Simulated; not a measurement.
Reactions of H5NO2SiTe (`N[Si](O)(O)[TeH]`).

Program: an electronic-structure code. Geometries: PBE0-D4/def2-TZVP. ΔE: electronic, gas phase. CCSD(T)/CBS adds triple-zeta CCSD(T) − MP2 to the extrapolated MP2 energy (def2 sets, frozen cores). This one scheme is used for every species. Elements past krypton have def2 core potentials. For Ge, Sn, Te outer-core shells are correlated without core-valence functions, which leaves a few kJ/mol of doubt a bond. Scalar relativity is left out up to krypton. Each species was taken in one conformer, which may not be the lowest.

```tsv
reaction	HF/CBS(def2) (eV)
`N[Si](O)(O)[TeH]` + propene → `C=C(C)[TeH]` + `N[SiH](O)O`	1.05
`N[Si](O)(O)[TeH]` + H₂O → `O[Si](O)(O)[TeH]` + NH₃	-0.50
`N[Si](O)(O)[TeH]` + NH₃ → `N[Si](N)(O)O` + H₂Te	-0.28
`N[Si](O)(O)[TeH]` + `C[S][Ge][OH]` → `O[Si](O)(O)[TeH]` + `C[S][Ge][NH2]`	-0.26
`N[Si](O)(O)[TeH]` + H₂O → `N[Si](O)(O)O` + H₂Te	-0.86
`N[Si](O)(O)[TeH]` + `[CH3][Sn][SH]` → `O[Si](O)(S)[TeH]` + `[CH3][Sn][NH2]`	0.91
`N[Si](O)(O)[TeH]` + `N=C([SiH3])[SiH2]N` → `N=C([SiH3])[TeH]` + `N[SiH2][Si](N)(O)O`	1.06
`N[Si](O)(O)[TeH]` + `N[SiH2]O[SiH3]` → `[SiH3][TeH]` + `N[SiH2]O[Si](N)(O)O`	-0.27
`N[Si](O)(O)[TeH]` + H₂S → `O[Si](O)(S)[TeH]` + NH₃	0.26
`N[Si](O)(O)[TeH]` + `NC=O` → `N[Si](N)(O)O` + `O=C[TeH]`	0.45
```

Give the CCSD(T)/CBS values in the same order. (Best estimate.)

The program gave: 0.97, -0.38, -0.04, -0.21, -0.52, 0.73, 0.91, -0.33, 0.09, 0.36 eV.

Largest T1 diagnostic: 0.016, for `O=C[TeH]`.

Wall times of runs on species here (3 to 15 atoms): PBE0-D4/def2-TZVP relaxation (24 runs), 0.6 to 70 s each on 2 to 4 threads, plus one NVIDIA H100 GPU for 5 of the runs; PBE0-D4/def2-TZVP vibrational analysis (16 runs), 0.8 s to 3.5 min each on 2 to 4 threads. They ran on various AMD EPYC and Arm Neoverse processors (where recorded). Some hosts and some GPUs were shared, so the times are rough. The program was a development build.
